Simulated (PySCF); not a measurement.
Compound: C₃H₁₀BN.
Cartesian coordinates in Å at the PBE0-D3(BJ)/def2-SVP level; atoms count from 1:
```xyz
15
C3H10BN angstrom
B     -2.0677   -0.1745    0.1054
N     -0.6907    0.6326   -0.2289
C      0.4752   -0.2017   -0.4690
C      1.2860   -0.6486    0.6933
C      1.8551    0.3471   -0.2822
H     -2.9167    0.6978    0.2537
H     -2.2757   -0.8849   -0.8720
H     -1.8474   -0.8115    1.1273
H     -0.8630    1.2194   -1.0480
H     -0.5071    1.2779    0.5416
H      0.2850   -0.9130   -1.2764
H      1.6616   -1.6742    0.6912
H      0.9864   -0.2884    1.6818
H      2.6360    0.0246   -0.9755
H      1.9561    1.3854    0.0498
```

A calculation gives these core lines: B 1s: 193.57 eV; C 1s: 291.40 (area 2), 292.33 (area 1) eV; N 1s: 407.47 eV.

Method used: delta-SCF UKS SCAN, pcX-2 on the ionised atom, pcseg-1 elsewhere, spin-free X2C in PySCF. The structure is a single PBE0-D3(BJ)/def2-SVP conformer in the gas phase; no vibrational or solvent corrections.

**Question.** Order the carbon atoms by C 1s binding energy.

**Answer.** 291.40 eV: C4/C5 (three-membered-ring carbon); 292.33 eV: C3 (sp3 carbon bound to nitrogen). The listed C 1s values span 0.93 eV, from C4/C5 (bonded to 2 C and 2 H) to C3 (bonded to N, 2 C and H). Summing the Pauling electronegativity differences to the bonded atoms, each weighted by its formal bond order, gives -0.70 for the lowest site and +0.14 for the highest.

Bonded neighbours of each site: B1: N and 3 H; N2: C, 2 H and B; C3: N, 2 C and H; C4/C5: 2 C and 2 H.

**Question.** Which effective nuclear charge Zeff reproduces each element's mean 1s value in the hydrogen-like formula E = 13.606 eV × Zeff²?

**Answer.** B (Z = 5): mean 193.6 eV, Zeff = 3.77, Z − Zeff = 1.23; C (Z = 6): mean 291.7 eV, Zeff = 4.63, Z − Zeff = 1.37; N (Z = 7): mean 407.5 eV, Zeff = 5.47, Z − Zeff = 1.53. Means run over the listed sites, weighted by atom count.

One atom of each set of topologically equivalent atoms was ionised and stands for the set; in this conformer not all members are related by symmetry, and their own values weren't computed.

The run took 54 s wall on one thread, Arm Neoverse N1 (aarch64), shared host with 64 logical CPUs at a one-minute load of 61, and the process peaked at 0.55 GiB of memory.
